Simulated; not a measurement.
A series of barriers

Four-centre ligand exchange: in every member these bonds form or tighten: H–O, N–Si; these break or loosen: H–N, O–Si. Only the spectator groups change.

Gas-phase electronic energies, without zero-point energy, by CCSD(T) at an estimated basis limit (MP2 extrapolated from triple and quadruple zeta, plus CCSD(T) − MP2 in triple zeta); the program, def2-TZVPP and QZVPP, frozen cores, on PBE0-D4/def2-TZVP structures. Extrapolation: Hartree–Fock as exp(−7.88 √X), correlation as X^−2.97. All energies, in kJ/mol, count from the separated reactants, without counterpoise correction; the start and end structures are the complexes reached by relaxing down from the saddle, and deeper ones may exist. Brackets give SMILES, or, where every atom is bracketed, only which atoms are joined. Steps whose reference was doubtful or whose search ended elsewhere are left out.

| reactants | products | start structure | saddle | end structure |
| --- | --- | --- | --- | --- |
| SiHCl₃O ([OH][Si]([Cl])([Cl])[Cl]) + NH₃ | SiNH₂Cl₃ ([NH2][Si]([Cl])([Cl])[Cl]) + H₂O | -37.5 | 121.1 | 19.5 |
| SiH₂OF₂ ([OH][SiH]([F])[F]) + NH₃ | SiNH₃F₂ ([NH2][SiH]([F])[F]) + H₂O | -30.7 | 117.6 | 30.0 |
| CH₆OSi ([CH3][SiH2][OH]) + NH₃ | CH₇NSi ([CH3][SiH2][NH2]) + H₂O | -9.2 | 139.6 | 17.7 |
| Si₄H₉ClO₃ ([SiH3][O][Si]([Cl])([O][SiH3])[O][SiH3]) + NH₃ | Si₃NH₈ClO₂ ([NH2][Si]([Cl])([O][SiH3])[O][SiH3]) + SiH₄O ([OH][SiH3]) | -13.9 | ? | 31.4 |
| CH₁₂O₃Si₄ ([CH3][Si]([O][SiH3])([O][SiH3])[O][SiH3]) + NH₃ | CH₁₁NO₂Si₃ ([CH3][Si]([NH2])([O][SiH3])[O][SiH3]) + SiH₄O ([OH][SiH3]) | -18.8 | 141.1 | 38.5 |

Q: Fit a straight line of the saddle against the end structure to the 4 complete rows, and use it to predict the missing value.

A: Means: x̄ = 26.4, ȳ = 129.8. Σ(x − x̄)(y − ȳ) = 67.58 and Σ(x − x̄)² = 282.7, so the slope is 0.239 (correlation 0.19, a loose relation). For x = 31.4: y = 129.8 + 0.239 × (31.4 − (26.4)) = 131.0 kJ/mol. The calculation gives 123.6 kJ/mol, so the line misses by 7.4 kJ/mol.

Above its own start structure that saddle lies 137.6 kJ/mol.

T1 diagnostic: at most 0.013.

For scale, one of the runs: CCSD(T)/def2-TZVPP, 533 basis functions, launched by `dft run in.yaml --threads 4 --pin off --events-out ev --progress --plain --max-ram 66560MiB --backend cuda --devices 0, --max-vram 37GiB`. The run took 3 min on 4 CPU threads of an AMD EPYC 7R13 and a share of one NVIDIA H100 (shared host), with 2.8 GiB of host memory at its peak.
